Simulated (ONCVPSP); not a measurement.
Fr (Z = 87): excitation energies, all-electron against ONCV

ONCVPSP 4.0.1 input, shortened (lines: element, Z, core and valence counts, functional; n l f; lmax; l rc ep ncon nbas qcut; lloc lpopt rc5 dvloc0; l nproj debl; icmod fcfact rcfact), PBE, scalar-relativistic:

```
  Fr 87.00   13    3        4      upf
    1    0    2.00
    2    0    2.00
    2    1    6.00
    3    0    2.00
    3    1    6.00
    3    2   10.00
    4    0    2.00
    4    1    6.00
    4    2   10.00
    4    3   14.00
    5    0    2.00
    5    1    6.00
    5    2   10.00
    6    0    2.00
    6    1    6.00
    7    0    0.75
    2
    0    2.80    0.00    3    7    3.40
    1    2.25    0.00    4    8    3.30
    2    2.70    0.12    3    7    4.20
    4    1    1.85    2.00
    0    2    1.00
    1    1    0.40
    2    2    1.50
    3    5.75    1.40
```

In the d channel the program set the typed energies aside and used 0.050, 1.550 Ha.

Energies are relative to the spin-unpolarised reference configuration 6s2 6p6 7s0.75; without spin polarisation the order of configurations can differ from experiment.

```
valence configuration  charge  ΔE all-electron (eV)  error AE − PS (meV)
          6s2 6p6 7s1       0                -0.652                  0.0
  6s2 6p6 6d0.5 7s0.5       0                 0.314                 -1.3
```

Problem. What are ΔE and the potential's error for 6s2 6p6 7s0?

Solution. ΔE = 3.383 eV all-electron; the error (AE − PS) is -1.0 meV.

Problem. What are ΔE and the potential's error for 6s2 6p6 7s0.5?

Solution. ΔE = 0.882 eV all-electron; the error (AE − PS) is -0.1 meV.

Timing: the ONCVPSP run behind this took 4.9 s on one thread (processor not recorded).
